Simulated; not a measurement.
`FC1=CCC(F)C1` → 5 C• + 2 F• + 6 H•  (atomization)

Computed with an electronic-structure code on PBE0-D4/def2-TZVP structures; ΔE is electronic, products minus reactants. CCSD(T)/CBS adds triple-zeta CCSD(T) − MP2 to the extrapolated MP2 energy (def2 sets, frozen cores). This one scheme is used for every species, atoms too. For atomizations the MP2-based limit and the directly extrapolated one differ by several kJ/mol either way, and by 10 to 25 for some Ge, Se and Sn compounds, so smaller differences from it don't rank the levels. DFT in def2-TZVPP. B3LYP here is the variant with VWN-RPA as its local correlation; programs differ in this. No spin–orbit coupling; open shells (•) take unrestricted orbitals. Spin–orbit coupling would lower the free atoms: a little for C, F.

Question: What is ΔE at CCSD(T)/CBS? (Best estimate.)

Answer: Computed: +5605.2 kJ/mol.

Question: What do these levels give: B97M-V, r2SCANh-D4, B3LYP, r2SCAN0, BHLYP, LC-ωPBE, MP2/def2-SVP, CCSD(T)/def2-SVP, SCS-MP2/def2-TZVPP, CCSD/def2-TZVPP, HF/def2-QZVPP, MP2/def2-QZVPP? (An estimate is asked.)

Answer: Computed: B97M-V 5625.5, r2SCANh-D4 5606.4, B3LYP 5562.5, r2SCAN0 5542.2, BHLYP 5386.3, LC-ωPBE 5656.9, MP2/def2-SVP 5500.0, CCSD(T)/def2-SVP 5387.9, SCS-MP2/def2-TZVPP 5539.1, CCSD/def2-TZVPP 5377.1, HF/def2-QZVPP 4103.2, MP2/def2-QZVPP 5694.4 kJ/mol.

Largest T1 diagnostic among the species: 0.011.

From PBE to PBE0 (25 % exact exchange), in def2-TZVPP and without D4, ΔE moves by −120.6 kJ/mol: exact exchange takes away binding that semilocal exchange gives to molecules. Leaving LDA and LC-ωPBE aside and taking each functional with its dispersion term where it has one, the values, not all of them listed here, spread over 398.1 kJ/mol, from BHLYP-D4 to PBE-D4. LDA lies +771.8 kJ/mol from PBE without D4, its usual overbinding.

Wall-clock times of runs on species here (13 atoms): LC-wPBE/def2-TZVPP single point, 3.1 s; PBE0-D4/def2-TZVPP single point, 3.8 s; r2SCANh-D4/def2-TZVPP single point, 6.5 s; CCSD(T)/def2-SVP single point, 17 s; PBE0-D4/def2-TZVP relaxation, 47 s; CCSD(T)/def2-TZVPP single point, 19 min. They ran on 4 threads of Arm Neoverse V2. The hosts were shared, so the times are rough. The program was a development build.
